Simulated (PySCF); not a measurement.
C₄H₁₁O₂Si, charge +1, singlet, geometry from GFN2-xTB (a state made from the parent by changing its charge); MP2/STO-3G in PySCF.

Input for PySCF:
```python
from pyscf import gto, scf, mp

mol = gto.Mole()
mol.atom = '''
    C    -3.19521587   -0.60494628    0.66466912
    C    -2.26550073    0.58717665    0.62155420
    O    -0.93304060    0.22648913    0.25259451
    Si    0.06421976   -0.90132137   -0.14547368
    O     1.55503957   -0.61838436   -0.46308769
    C     2.64157118    0.29690066   -0.59229645
    C     2.24103165    1.71853215   -0.26381284
    H    -4.18921484   -0.27219924    0.94951806
    H    -3.25926711   -1.07943908   -0.31181953
    H    -2.85456317   -1.33328479    1.39696161
    H    -2.59858480    1.32259863   -0.11537992
    H    -2.19279279    1.06831552    1.60037203
    H    -0.17673049   -2.30491481   -0.28565975
    H     2.99203041    0.21099676   -1.62427346
    H     3.42358176   -0.06176726    0.08221631
    H     3.10439330    2.36799559   -0.37555775
    H     1.45964718    2.06115765   -0.93754495
    H     1.88511500    1.78822288    0.76105998
'''
mol.basis = 'sto-3g'
mol.charge = 1
mol.verbose = 4
mol.build()

mf = scf.RHF(mol)
mf.kernel()

pt = mp.MP2(mf, frozen=11)
pt.kernel()
print('E(MP2) = %.10f' % pt.e_tot)
```

What the program printed (banner, timings and long lists left out):

```
PySCF version 2.14.0

[INPUT] verbose = 4
[INPUT] num. atoms = 18
[INPUT] num. electrons = 64
[INPUT] charge = 1
[INPUT] spin (= nelec alpha-beta = 2S) = 0
[INPUT] symmetry False subgroup None
[INPUT] Mole.unit = angstrom
[INPUT] Symbol           X                Y                Z      unit          X                Y                Z       unit  Magmom
[...]
nuclear repulsion = 389.568009391805
number of shells = 34
number of NR pGTOs = 150
number of NR cGTOs = 50
basis = sto-3g
ecp = {}

******** <class 'pyscf.scf.hf.RHF'> ********
method = RHF
initial guess = minao
damping factor = 0
level_shift factor = 0
DIIS = <class 'pyscf.scf.diis.CDIIS'>
diis_start_cycle = 1
diis_space = 8
diis_damp = 0
SCF conv_tol = 1e-09
SCF conv_tol_grad = None
SCF max_cycles = 50
direct_scf = True
direct_scf_tol = 1e-13
Set gradient conv threshold to 3.16228e-05
Initial guess from minao.
init E= -590.456071977355
[...]
cycle= 1 E= -589.052910514808  delta_E=  1.4  |g|= 0.572  |ddm|= 4.99
[...]
cycle= 2 E= -589.164832056758  delta_E= -0.112  |g|= 0.203  |ddm|= 1.04
[...]
cycle= 3 E= -589.177430957223  delta_E= -0.0126  |g|= 0.0318  |ddm|= 0.279
[...]
cycle= 4 E= -589.177954396283  delta_E= -0.000523  |g|= 0.00462  |ddm|= 0.0729
[...]
cycle= 5 E= -589.177963699474  delta_E= -9.3e-06  |g|= 0.000987  |ddm|= 0.00876
[...]
cycle= 6 E= -589.177964365397  delta_E= -6.66e-07  |g|= 0.000372  |ddm|= 0.00273
[...]
cycle= 7 E= -589.177964438702  delta_E= -7.33e-08  |g|= 0.000118  |ddm|= 0.000824
[...]
cycle= 8 E= -589.177964453559  delta_E= -1.49e-08  |g|= 3.95e-05  |ddm|= 0.000441
[...]
cycle= 9 E= -589.177964455341  delta_E= -1.78e-09  |g|= 1.04e-05  |ddm|= 0.000171
[...]
cycle= 10 E= -589.177964455465  delta_E= -1.24e-10  |g|= 2.64e-06  |ddm|= 4.53e-05
[...]
Extra cycle  E= -589.177964455468  delta_E= -3.18e-12  |g|= 1.12e-06  |ddm|= 5.73e-06
converged SCF energy = -589.177964455468

******** <class 'pyscf.mp.mp2.RMP2'> ********
nocc = 21, nmo = 39
frozen orbitals 11
E(RMP2) = -589.508732061791  E_corr = -0.330767606323143
E(SCS-RMP2) = -589.532205311585  E_corr = -0.354240856117489
E_corr(same-spin) = -0.0492464670810953
E_corr(oppo-spin) = -0.281521139242048
E(MP2) = -589.5087320618
```
